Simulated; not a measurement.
The mean radii <r> (bohr) of the occupied orbitals of an atom or ion are listed with their occupations. Method: Dirac Kohn-Sham, LB94 model potential, spin-unpolarised, spherical densities, finite nucleus; Fermi nuclear charge, rms radius of each element as measured or else 0.836 A^(1/3) + 0.57 fm; computed with a radial shooting solver on a logarithmic mesh with Libxc functionals.

| orbital | occ. | <r> |
|---|---|---|
| 1s1/2 | 2 | 0.01142 |
| 2s1/2 | 2 | 0.04695 |
| 2p1/2 | 2 | 0.03721 |
| 2p3/2 | 4 | 0.04907 |
| 3s1/2 | 2 | 0.1229 |
| 3p1/2 | 2 | 0.1144 |
| 3p3/2 | 4 | 0.1354 |
| 3d3/2 | 4 | 0.1159 |
| 3d5/2 | 6 | 0.1219 |
| 4s1/2 | 2 | 0.2630 |
| 4p1/2 | 2 | 0.2589 |
| 4p3/2 | 4 | 0.2971 |
| 4d3/2 | 4 | 0.2885 |
| 4d5/2 | 6 | 0.2989 |
| 4f5/2 | 6 | 0.2767 |
| 4f7/2 | 8 | 0.2815 |
| 5s1/2 | 2 | 0.4934 |
| 5p1/2 | 1 | 0.4984 |

Name the element and its charge. Open shells, if any, fill j = l - 1/2 first.

Answer. Z = 103, lawrencium, charge +40: Lr40+ in [Kr] 4d10 4f14 5s2 5p1. The 1s radius gives Z: for a bare nucleus <r> = (2 gamma + 1)/(2Z) with gamma = sqrt(1 - (Z/c)^2), 0.01126 bohr for Z = 103, and screening makes it slightly larger (0.01142 here). The occupations add up to 63, and the charge is Z minus that.

The run behind this needed 0.19 s of wall time on one thread (processor not recorded).
